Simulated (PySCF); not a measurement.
Compound: C2H8N2O2Si2.
Z-matrix (Å and degrees, GFN2-xTB geometry), rows numbered from 1:
```
O 
C   1  1.2048
Si  2  1.9120  1  123.30
N   3  1.7108  2  109.35  1  -129.05
C   4  1.4538  3  117.65  2  -141.87
Si  5  1.9081  4  107.97  3    20.87
O   6  1.6233  5  116.19  4   116.17
N   6  1.7281  5   96.16  4    -3.77
H   2  1.1128  1  118.72  3   179.58
H   3  1.4684  2  109.36  1     2.09
H   4  1.0082  3  122.22  2    68.39
H   5  1.0952  4  110.66  3   -99.78
H   5  1.0944  4  109.03  3   143.47
H   6  1.4547  5  114.41  4  -125.30
H   7  0.9549  6  120.96  5   -59.00
H   8  1.0041  3  121.62  2   -58.88
```

Method used: TDDFT PBE0/def2-SVPD, vertical, gas phase, core orbitals frozen in the response (PySCF).

Computed states:

```tsv
state	E (eV)	f
S1	3.03	0.0004
S2	4.36	0.0099
S3	5.19	0.0081
S4	5.98	0.0031
S5	6.13	0.0058
S6	6.19	0.0061
S7	6.38	0.019
S8	6.43	0.017
```

Each state is given a Gaussian of 0.5 eV full width at half maximum, with ε(max) = 2.175×10⁸ f / Δν̃ (Δν̃ the width in cm⁻¹). The cross-section is σ = 3.8235×10⁻²¹ ε cm², given in Mb (10⁻¹⁸ cm²). The width is an assumption, not a result. The curve ends short of the highest state used, and states not computed would add to its high-energy end.

Q: What does the envelope look like, and where are its maxima?

A: 
(E (eV), σ (Mb)): (2.28, 0.00), (2.34, 0.00), (2.41, 0.00), (2.47, 0.00), (2.54, 0.01), (2.60, 0.01), (2.67, 0.02), (2.73, 0.03), (2.80, 0.05), (2.86, 0.06), (2.93, 0.08), (2.99, 0.09), (3.06, 0.09), (3.12, 0.08), (3.18, 0.07), (3.25, 0.05), (3.31, 0.04), (3.38, 0.02), (3.44, 0.01), (3.51, 0.01), (3.57, 0.01), (3.64, 0.01), (3.70, 0.02), (3.77, 0.04), (3.83, 0.09), (3.90, 0.20), (3.96, 0.36), (4.02, 0.58), (4.09, 0.93), (4.15, 1.27), (4.22, 1.66), (4.28, 1.91), (4.35, 2.04), (4.41, 1.98), (4.48, 1.73), (4.54, 1.42), (4.61, 1.04), (4.67, 0.77), (4.74, 0.57), (4.80, 0.53), (4.86, 0.61), (4.93, 0.82), (4.99, 1.07), (5.06, 1.37), (5.12, 1.57), (5.19, 1.67), (5.25, 1.61), (5.32, 1.40), (5.38, 1.15), (5.45, 0.84), (5.51, 0.63), (5.58, 0.49), (5.64, 0.50), (5.70, 0.64), (5.77, 0.98), (5.83, 1.44)

Maxima: 409 nm (3.03 eV), ε about 23, made up of S1 (100%); 285 nm (4.36 eV), ε about 530, made up of S2 (100%); 239 nm (5.19 eV), ε about 440, made up of S3 (100%) (ε in L mol⁻¹ cm⁻¹; maxima over ε = 5, shares over 10%). At its high-energy end, 5.83 eV, the curve is still rising (ε about 380, from S4, S5 and S6).

Q: Coming from long wavelengths, where does ε first pass 100 L mol⁻¹ cm⁻¹?

A: At about 312 nm (3.97 eV), 0.94 eV above S1.

Q: What would ε be at 4.36 eV, the highest of these maxima, with half the width (0.25 eV)?

A: About 1070 L mol⁻¹ cm⁻¹ against 534, a factor of about 2.00; a lone state at its own centre would give exactly 2.

Q: Does any computed singlet lie in the visible range?

A: S1 lies in the visible range (380 to 750 nm), at 409 nm, dark in the vertical dipole picture (f under 0.0005); light of that wavelength is violet, and its complementary colour is yellow-green; a Tamm–Dancoff triplet lies at 540 nm, without intensity as long as spin–orbit coupling is left out.

One conformer stands for the species.

The TDDFT PBE0/def2-SVPD run behind this (16 atoms in its input) took 63 s of wall time on one thread of Arm Neoverse V1, with a peak memory of 0.96 GiB. The host was shared, so the time is rough.
